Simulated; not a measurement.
Reactions of C3H8BN (`BN(C)C=C`).

Gas-phase electronic energies from the program, PBE0-D4/def2-TZVP geometries. CCSD(T)/CBS adds triple-zeta CCSD(T) − MP2 to the extrapolated MP2 energy (def2 sets, frozen cores). This one scheme is used for every species. DFT in def2-TZVPP. Triplets are unrestricted, without spin–orbit coupling. def2 core potentials past Kr. For As, Te outer-core shells are correlated without core-valence functions, which leaves a few kJ/mol of doubt a bond. Scalar relativity is left out up to krypton. Each species was taken in one conformer, which may not be the lowest. Close contacts that the SMILES don't draw, and that count in the energies: H···B 1.36 Å in `B[As](C)[SiH3]`.

```
                                                                         reaction  ωB97X-V (kJ/mol)  PBE0-D4 (kJ/mol)  ωB97M-V (kJ/mol)  MP2/CBS(def2) (kJ/mol)
                        `BN(C)C=C` + `[SiH3][SiH2]S` → `C=C[SiH2][SiH2]S` + `BNC`               -27               -27               -30                     -31
                                                          `BN(C)C=C` → `BNC(=C)C`               -35               -37               -36                     -35
                                        `BN(C)C=C` + `CBCl` → `BBCl` + `C=CN(C)C`               234               237               244                     251
                                         `BN(C)C=C` → `BNC=C` + `[CH2]` (triplet)               424               410               415                     429
                         `BN(C)C=C` + `C[AsH][SiH3]` → `B[As](C)[SiH3]` + `C=CNC`               119                98               118                     108
                                    `BN(C)C=C` + `NC[TeH]` → `BNC[TeH]` + `C=CNC`                -3                -5                -2                       3
`BN(C)C=C` + `[SiH3][SiH2][SiH2][SiH3]` → `B[SiH2][SiH2][SiH3]` + `C=CN(C)[SiH3]`               127               136               128                     127
                                                          `BN(C)C=C` → `BC(C)C=N`               119               126               123                     128
                                                           `BN(C)C=C` → `NCC1BC1`               175               174               180                     184
                                          `BN(C)C=C` + `CCCO` → `BOCCC` + `C=CNC`                 3                 7                 5                      13
```

Give the CCSD(T)/CBS values in the same order. (An estimate is asked.)

The program gave: -30, -35, 244, 415, 118, 2, 130, 125, 190, 11 kJ/mol.

Largest T1 diagnostic: 0.014, for `B[SiH2][SiH2][SiH3]`.

Wall-clock times of runs on species here (3 to 14 atoms): PBE0-D4/def2-TZVPP single point (22 runs), 0.5 to 5.5 s each; wB97X-V/def2-TZVPP single point (22 runs), 0.96 to 12 s each; B97M-V/def2-TZVPP single point (15 runs), 1.1 to 13 s each; PBE0-D4/def2-TZVP relaxation (22 runs), 2.4 to 65 s each; PBE0-D4/def2-TZVP vibrational analysis (15 runs), 1.9 s to 3.8 min each; CCSD(T)/def2-TZVPP single point (22 runs), 1 s to 10 min each. They ran on 2 to 4 threads of various AMD EPYC, Arm Neoverse and Intel Xeon processors (where recorded). Some hosts were shared, and the program was a development build.
